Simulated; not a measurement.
Molecule: TeCl$_{2}$, net charge 0, triplet state. SMILES of the parent species: Cl[Te]Cl
Coordinates optimised at B3LYP-D3(BJ)/def2-TZVP:
```xyz
3

Te     0.0486     0.0500     0.7066
Cl     1.0466     1.2459    -1.0183
Cl    -1.1952    -1.3987    -1.1430
```
Charge 0, spin multiplicity 3.

Q: Give the harmonic wavenumbers at B3LYP-D3(BJ)/def2-TZVP (finite differences of forces, unscaled).

A: 70, 215, 368 cm⁻¹. Zero-point energy 0.9 kcal/mol.

Q: From these and the geometry, give the ideal-gas thermochemistry at 298.15 K and 1 atm (rigid rotor, harmonic oscillator).

A: Point group Cs, rotational symmetry number 1. Rotational constants 3.625, 2.288, 1.403 GHz. S(trans) 41.76, S(rot) 27.72, S(vib) 7.25, S(elec, spin only) 2.18, S 78.9 cal/(mol K). H(298) - H(0) 3.42 kcal/mol; G - E(el) -19.2 kcal/mol.
